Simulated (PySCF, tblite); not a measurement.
Isomers of C8H15P. Calculated harmonic vibrations of the isolated species, GFN2-xTB (tblite), most abundant isotopes, no scaling. Against measured fundamentals such values can be off by several per cent, at times by over 20. One conformer each.

Electronic energies: PBE0/pcSseg-1 single points on the GFN2-xTB geometries (PySCF, gas phase).

| SMILES | electronic energy, lowest = 0 (kcal/mol) |
| --- | --- |
| CC(C)C1=CP1C(C)C | 6.2 |
| CC(C)(C)/C=P/C1CC1 | 0.0 |
| C=CCP(C=C)CCC | 1.4 |
| CC=C=PCC(C)(C)C | 2.4 |

How do GFN2-xTB zero-point energies change the relative energies?

| SMILES | ZPE (kcal/mol) | of it from modes above 1550 cm⁻¹ | electronic (kcal/mol) | with ZPE, lowest = 0 (kcal/mol) | lowest mode (cm⁻¹) | rings |
| --- | --- | --- | --- | --- | --- | --- |
| CC(C)(C)/C=P/C1CC1 | 130.3 | 65.1 | 0.0 | 0.8 | 29 | 1 |
| C=CCP(C=C)CCC | 128.1 | 69.5 | 1.4 | 0.0 | 13i | 0 |
| CC=C=PCC(C)(C)C | 129.5 | 67.2 | 2.4 | 2.4 | 15 | 0 |
| CC(C)C1=CP1C(C)C | 129.4 | 67.2 | 6.2 | 6.0 | 23 | 1 |

The zero-point energies span 2.2 kcal/mol, from `C=CCP(C=C)CCC` to `CC(C)(C)/C=P/C1CC1`. Slightly imaginary modes are left out of the zero-point energy: `C=CCP(C=C)CCC` 13.3i cm⁻¹. With it `C=CCP(C=C)CCC` becomes the lowest.

And how do the electronic energies of GFN2-xTB itself compare?

`CC(C)(C)/C=P/C1CC1` 0.0; `C=CCP(C=C)CCC` 13.6; `CC=C=PCC(C)(C)C` 7.7; `CC(C)C1=CP1C(C)C` 13.5 kcal/mol, lowest = 0. Against the energies above, taken from the same isomer `CC(C)(C)/C=P/C1CC1`, the largest difference is 12.2 kcal/mol.

Wall times with 24 atoms in the input: PBE0/pcSseg-1 NMR shielding in PySCF (4 runs), 54 to 66 s each. They ran on one thread of Arm Neoverse V1. Each time covers all that its run computed. The hosts were shared with other jobs, which can slow a run.
